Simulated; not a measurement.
Geometry optimisation, RKS BLYP-D4/def2-SVP.

The input (input.yaml):

```yaml
crystal:
  periodic: [false, false, false]
  atoms:
    - { symbol: In, position_ang: [0.023166, 0.566387, -0.365476] }
    - { symbol: Cl, position_ang: [-0.015367, 0.45898, 3.268719] }
    - { symbol: O, position_ang: [1.744368, -0.300551, -1.015592] }
    - { symbol: H, position_ang: [1.557566, -1.131999, -1.502768] }
    - { symbol: O, position_ang: [-1.792032, -0.195149, -0.878746] }
    - { symbol: H, position_ang: [-1.701542, -1.084988, -1.280552] }
    - { symbol: H, position_ang: [0.106282, 2.039721, 0.595924] }
    - { symbol: H, position_ang: [0.038058, 1.450699, 2.36319] }
basis:
  gaussian: { orbitals: def2-SVP }
hamiltonian:
  xc: blyp
  dispersion: d4
relax:
  f_tol: 0.03
  max_steps: 50
```

Launched with:

```bash
$ dft run input.yaml --threads 2 --pin off --max-ram 3072MiB --backend cpu --events-out ev --progress --plain --runs-dir out
```

Question: Where does it end, and by what steps?

Answer: It did not converge within its limit. The force dipped under the threshold on the way, but the program's further checks kept it going. After 49 steps the energy has fallen by 1.793 eV; H8 moved furthest, 2.80 Å. Parted: Cl2–H8 (1.34 → 3.08 Å). Joined: In1–Cl2 (3.64 → 2.41 Å), O5–H8 (4.07 → 0.99 Å).

| step | energy less start (eV) | largest force component (eV/Å) | accepted |
| --- | --- | --- | --- |
| 0 | 0.0000 | 0.658 | yes |
| 2 | -0.0680 | 0.256 | yes |
| 4 | -0.1244 | 0.286 | yes |
| 6 | -0.1397 | 0.086 | yes |
| 8 | -0.1431 | 0.017 | yes |
| 10 | -0.1435 | 0.024 | yes |
| 12 | -0.1365 | 0.656 | no |
| 14 | -0.1445 | 0.113 | yes |
| 16 | -0.1346 | 0.768 | no |
| 18 | -0.1489 | 0.238 | yes |
| 20 | -0.1608 | 0.058 | yes |
| 22 | -0.1626 | 0.969 | no |
| 24 | -0.1847 | 0.180 | yes |
| 26 | -0.2305 | 0.310 | yes |
| 28 | -0.3409 | 0.606 | yes |
| 30 | -0.5382 | 1.145 | yes |
| 32 | -0.7910 | 0.994 | yes |
| 34 | -1.3327 | 2.489 | yes |
| 36 | -1.6282 | 1.342 | yes |
| 38 | -1.6034 | 1.695 | no |
| 40 | -1.7115 | 0.453 | no |
| 42 | -1.7209 | 0.101 | yes |
| 44 | -1.7327 | 0.205 | yes |
| 46 | -1.7513 | 0.843 | yes |
| 48 | -1.7935 | 0.266 | yes |
| 49 | -1.7882 | 0.317 | no |

```xyz
8
Properties=species:S:1:pos:R:3
In 0.529 1.189 0.124
Cl 1.001 0.594 2.411
O 0.708 -0.548 -1.031
H 1.340 -1.179 -0.621
O -1.536 0.002 0.144
H -0.962 -0.634 -0.409
H 0.446 2.799 -0.471
H -1.565 -0.420 1.037
```

The run took 77 s on 2 threads of Arm Neoverse V1 (shared host), peak memory 0.13 GiB.
